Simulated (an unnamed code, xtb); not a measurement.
**Two structures of ClH3NSi2+**

Structure X is a singlet given by its coordinates and structure Y is a singlet given by its coordinates. Both are isolated ions in the gas phase, relaxed with B3LYP-D3(BJ)/def2-SVP.

X (Å):

```xyz
7

Cl    0.4264    0.1847    2.3803
N    -1.8355   -0.9833    0.4466
Si   -0.3650   -1.3477    1.3361
Si   -2.9518   -1.8260    1.4244
H     0.6017   -2.2237    0.6589
H    -1.9730   -0.4073   -0.3861
H    -1.2736   -2.2250    2.2838
```

Close contacts (Å): Cl1–Si3 2.02, N2–Si3 1.76, N2–Si4 1.71, Si3–Si4 2.63, N2–H6 1.02, Si3–H5 1.47, Si3–H7 1.58, Si4–H7 1.93.

Y (Å):

```yaml
atoms:
  - { symbol: Cl, position_ang: [1.3565, 0.4082, -1.1612] }
  - { symbol: N, position_ang: [-0.1977, -1.8692, -1.6213] }
  - { symbol: Si, position_ang: [-0.9310, -0.5725, -0.7727] }
  - { symbol: Si, position_ang: [1.4776, -1.5509, -2.0856] }
  - { symbol: H, position_ang: [-0.6866, -2.7435, -1.8368] }
  - { symbol: H, position_ang: [1.6881, -1.3698, -3.5323] }
  - { symbol: H, position_ang: [2.4776, -2.3484, -1.3548] }
```

Close contacts (Å): Cl1–Si3 2.52, Cl1–Si4 2.17, N2–Si3 1.71, N2–Si4 1.77, N2–H5 1.02, Si4–H6 1.47, Si4–H7 1.47.

Energies in hartree; the thermal terms are from B3LYP-D3(BJ)/def2-SVP harmonic frequencies (ideal gas, rigid rotor, one conformer each, 298.15 K, 1 atm) and include the zero-point energy:

```
                                X            Y
E, CCSD(T)/def2-TZVP  −1094.085981  −1094.097850
   zero-point energy      0.035587      0.035709
        H(298 K) − E      0.041836      0.042045
        G(298 K) − E      0.005967      0.006303
```

Question: Work out ΔE, ΔE₀, ΔH and ΔG for X → Y in kcal/mol (1 Eh = 627.51 kcal/mol) and the equilibrium ratio [Y]/[X].

Answer: 1. ΔE = −1094.097850 − (−1094.085981) = −0.011869 Eh = −7.45 kcal/mol.
2. ΔE₀ = ΔE + ΔZPE = −0.011869 + (+0.000122) Eh = −7.37 kcal/mol.
3. ΔH = ΔE + (+0.000209) Eh = −7.32 kcal/mol.
4. ΔG = ΔE + (+0.000336) Eh = −7.24 kcal/mol, so ΔS = (ΔH − ΔG)/T = −1.1 J/(mol K).
5. kT = 0.9442 mEh, so K = [Y]/[X] = exp(−ΔG/kT) = exp(+12.21) ≈ 2.0 × 10^5.

Structure Y is favoured at this temperature. An error of 1 kcal/mol in ΔG would change K by a factor of 5.4. Mirror images and further conformers aren't counted.

Other levels gave ΔE = −8.8 (B3LYP-D3(BJ)/def2-SVP); −9.3 (HF/def2-TZVP); −7.8 (MP2/def2-TZVP) kcal/mol. The correlated steps freeze 16 core orbitals. Programs: unnamed code.

The unnamed code was a development build.
